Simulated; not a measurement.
The gradient vanishes at this geometry of C2H5N (point group Cs).

```xyz
8

C      0.5210     0.1496     0.0976
N      1.2407    -0.8931     0.2546
C     -0.9447     0.0560    -0.1829
H      0.9291     1.1783     0.1581
H      2.2201    -0.6325     0.4385
H     -1.1857     0.5522    -1.1370
H     -1.2612    -0.9935    -0.2252
H     -1.5193     0.5829     0.5961
```
Charge 0, spin multiplicity 1.

Problem. Minimum or saddle, according to PBE/def2-TZVP, restricted?

Solution. Minimum. Modes (cm⁻¹): 192, 476, 659, 904, 1024, 1037, 1087, 1233, 1332, 1380, 1414, 1422, 1672, 2908, 2963, 3017, 3073, 3343.
